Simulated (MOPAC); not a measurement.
MOPAC input (PM3):

```
PM3 FORCE THERMO(298,298) PRECISE LET CHARGE=-1 GEO-OK AUX(PRECISION=9) THREADS=1
HBN

B     0.00000000 1   -0.00000000 1   -0.58050861 1
N    -0.00000000 1    0.00000000 1    0.64173349 1
H    -0.00000000 1    0.00000000 1   -1.67959933 1
```

From the last part of the output:

```
     H    3   4.296782   0.699847   4.784161

          HEAT OF FORMATION =      -0.609329 KCALS/MOLE

          ZERO POINT ENERGY       9.680 KCAL/MOL

           NORMAL COORDINATE ANALYSIS (Total motion = 1 Angstrom)

   Root No.       1         2         3         4

                 1 Pi      1 Pi      1 Sig     2 Sig

                 884.7     884.7    2024.9    2976.9

   x  B    1   -0.0000    0.0000   -0.2872   -0.1071
   y  B    1   -0.1426    0.0036    0.0000   -0.0000
   z  B    1   -0.0036   -0.1426   -0.0000    0.0000
   x  N    2    0.0000   -0.0000    0.2546    0.0198
   y  N    2    0.0521   -0.0013   -0.0000    0.0000
   z  N    2    0.0013    0.0521    0.0000   -0.0000
   x  H    3    0.0000   -0.0000   -0.4581    0.8731
   y  H    3    0.8050   -0.0203    0.0000   -0.0000
   z  H    3    0.0203    0.8050   -0.0000    0.0000

           MASS-WEIGHTED COORDINATE ANALYSIS (NORMAL COORDINATES)

   Root No.       1         2         3         4

                 1 Pi      1 Pi      1 Sig     2 Sig

                 884.7     884.7    2024.9    2976.9

   x  B    1   -0.0000    0.0000   -0.6658   -0.3716
   y  B    1   -0.4909    0.0124    0.0000   -0.0000
   z  B    1   -0.0124   -0.4909   -0.0000    0.0000
   x  N    2    0.0000   -0.0000    0.6719    0.0783
   y  N    2    0.2042   -0.0051   -0.0000    0.0000
   z  N    2    0.0051    0.2042    0.0000   -0.0000
   x  H    3    0.0000   -0.0000   -0.3243    0.9251
   y  H    3    0.8465   -0.0213    0.0000   -0.0000
   z  H    3    0.0213    0.8465   -0.0000    0.0000

          DESCRIPTION OF VIBRATIONS

 VIBRATION          2    1Pi         ATOM PAIR     ENERGY CONTRIBUTION    RADIAL
 FREQUENCY           884.74         B 1 -- H 3         +92.0% ( 95.8%)      0.0%
 TRANSITION DIPOLE   0.2810         B 1 -- N 2          +8.0% ( 28.3%)      0.0%
 TRAVEL (Ang.)       0.2551
 REDUCED MASS        1.1714
 EFFECTIVE MASS      2.7850
 FORCE CONSTANT      0.5403

 VIBRATION          3    1Sig        ATOM PAIR     ENERGY CONTRIBUTION    RADIAL
 FREQUENCY          2024.93         B 1 -- N 2         +76.4% ( 99.8%)    100.0%
 TRANSITION DIPOLE   1.2481         B 1 -- H 3         +23.6% ( 55.4%)    100.0%
 TRAVEL (Ang.)       0.0817
 REDUCED MASS        4.9911
 EFFECTIVE MASS     11.6685
 FORCE CONSTANT     12.0576

 VIBRATION          4    2Sig        ATOM PAIR     ENERGY CONTRIBUTION    RADIAL
 FREQUENCY          2976.93         B 1 -- H 3         +94.1% ( 99.5%)    100.0%
 TRANSITION DIPOLE   0.2954         B 1 -- N 2          +5.9% ( 25.0%)    100.0%
 TRAVEL (Ang.)       0.1548
 REDUCED MASS        0.9448
 EFFECTIVE MASS      2.0177
 FORCE CONSTANT      4.9331

      SYMMETRY NUMBER FOR POINT-GROUP C*v =  1

          SYSTEM IS A GROUND STATE

 HBN

          MOLECULE IS LINEAR

          THERE ARE  4 GENUINE VIBRATIONS IN THIS SYSTEM
          THIS THERMODYNAMICS CALCULATION IS LIMITED TO
          MOLECULES WHICH HAVE NO INTERNAL ROTATIONS

                    CALCULATED THERMODYNAMIC PROPERTIES
                                          *
   TEMP. (K)   PARTITION FUNCTION   H.O.F.    ENTHALPY  HEAT CAPACITY ENTROPY
                                   KCAL/MOL   CAL/MOLE    CAL/K/MOL  CAL/K/MOL

 298.00  VIB.     0.1029D+01                    71.9556     1.0522     0.2974
         ROT.     0.1501D+03                   592.1869     1.9872    11.9453
         INT.     0.1544D+03                   664.1425     3.0394    12.2427
         TRA.     0.1269D+27                  1480.4672     4.9680    35.6802
         TOT.                       -0.609    2144.6096     8.0074    47.9229

   *: NOTE: HEATS OF FORMATION ARE RELATIVE TO THE
            ELEMENTS IN THEIR STANDARD STATE AT 298K
              (=  Standard Enthalpy of Formation).

            Hvib:  Zero-point energy is not included.
                   frequencies of less than zero cm-1 are not included.
            Hrot = (3/2)RT
            Htra = (3/2)RT + pV = (5/2)RT

            Heat capacity is Cp, not Cv

          For more information, see: HTTP://OpenMOPAC.net/Manual/thermochemistry.html

           FORCE CONSTANT IN CARTESIAN COORDINATES (Millidynes/A)

    ATOM   CHEMICAL       X               Y               Z
   NUMBER   SYMBOL  FORCE CONSTANT  FORCE CONSTANT  FORCE CONSTANT

      1       B       19.370980        1.202115        1.202115
      2       N       15.725754        0.270007        0.270007
      3       H        4.759883        0.333492        0.333492

 **********************
 *                    *
 * JOB ENDED NORMALLY *
 *                    *
 **********************

 == MOPAC DONE ==
```

The dipole moment of an ion depends on the origin.
